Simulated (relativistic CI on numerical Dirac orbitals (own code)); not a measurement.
## Radial parameters of Th LXXXV

Calculated at this level of theory: Dirac-Coulomb-Breit CI, KLI orbitals optimised for each configuration, model QED, unscaled Slater integrals (own radial code, finite nucleus).

Slater integrals F^k, G^k are unscaled and averaged over j, outside the closed core 1s2; ζ comes from projecting the Hamiltonian with its Breit term on Σ l·s of the shell.

- 2s²2p²: F^2(2p,2p) = 1.7744e+06, ζ(2p) = 1.9558e+07 cm⁻¹; <r>(2p) = 0.05196, <r^2>(2p) = 0.003327 (bohr units).
- 2s2p³: F^2(2p,2p) = 1.7736e+06, G^1(2s,2p) = 1.9581e+06, ζ(2p) = 1.9535e+07 cm⁻¹; <r>(2s) = 0.05675, <r^2>(2s) = 0.003873, <r>(2p) = 0.05199, <r^2>(2p) = 0.00333 (bohr units).
- 2p⁴: F^2(2p,2p) = 1.7719e+06, ζ(2p) = 1.9512e+07 cm⁻¹; <r>(2p) = 0.05204, <r^2>(2p) = 0.003337 (bohr units).

Averages of the first 10 configurations, taken without configuration mixing, which lowers the lowest level and can move excited configurations by several eV; other configurations of the list can lie among them:

```csv
Configuration,Parity,States,Average energy above the lowest level (eV)
2s²2p²,even,15,4816.9
2s2p³,odd,40,7670.6
2p⁴,even,15,10605.8
2s²2p3s,odd,12,19209.1
2p³3s,odd,40,24916.4
2s²2p3p,even,36,20059.5
2p³3p,even,120,25748.9
2s²2p3d,odd,60,20668.4
2p³3d,odd,200,26358.8
2s2p²3s,even,60,22021.8
```

Cost: the run behind this took 0.88 s of wall time on one thread (processor not recorded).
